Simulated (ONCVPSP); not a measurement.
carbon (C): excitation energies, all-electron against ONCV

* Element: carbon (C)
* Generator: ONCVPSP 4.0.1
* Type: optimised norm-conserving Vanderbilt (ONCV)
* Functional: PBE
* Relativity: scalar-relativistic
* Frozen core: [He]
* Valence charge: 4
* Reference configuration: 2s2 (charge +2)
* Partial waves: 2s: rc 1.10 bohr, ncon 4, nbas 7, qcut 5.4 1/bohr, 2 projectors, debl 2.1 Ha; p scattering state at 0.29 Ha: rc 1.10 bohr, ncon 4, nbas 9, qcut 7.6 1/bohr, 2 projectors, debl 2.3 Ha; d scattering state at 0.41 Ha: rc 1.00 bohr, ncon 3, nbas 7, qcut 9.2 1/bohr, 2 projectors, debl 0.7 Ha
* Local potential: polynomial inside 0.75 bohr (lpopt 5, dvloc0 0 Ha)
* Core correction: none

In the p channel the program set the typed energies aside and used 0.050, 2.350 Ha.

Energies are relative to the spin-unpolarised reference configuration 2s2; without spin polarisation the order of configurations can differ from experiment. Not all tests gave a result: 1 of 4 tests not solved or not reliable.

```csv
valence configuration,charge,ΔE all-electron (eV),error AE − PS (meV)
2s2 2p2,0,-35.017,+174
2s2 2p1,+1,-24.156,+89
2s1,+3,48.194,+45
```

Run time: the ONCVPSP run behind this needed 3.9 s on one thread (processor not recorded).
